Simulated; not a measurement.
Final energies of NTi ([N]#[Ti]) in kcal/mol relative to the state "doublet", each level at its own relaxed geometry (unnamed code in def2-TZVP; the program runs unrestricted). A few starts can't show that the lowest structure is among them.

The multiplicity alone is fixed; the levels may sit in different spatial states of the open shells.

The structure taken as zero, at PBE0/def2-TZVP:

```xyz
2

Ti     0.0377    -0.0404    -0.7693
N     -0.0377     0.0404     0.7693
```
Charge 0, spin multiplicity 2.

| state | ends at PBE0 as | PBE | r2SCAN | B3LYP (VWN5) | PBE0 |
|---|---|---|---|---|---|
| doublet | bonds of the start (C∞v) | 0.0 | 0.0 | 0.0 | 0.0 |
| quartet | bonds of the start (C∞v) | 37.8 | 28.4 | 30.9 | 29.8 |
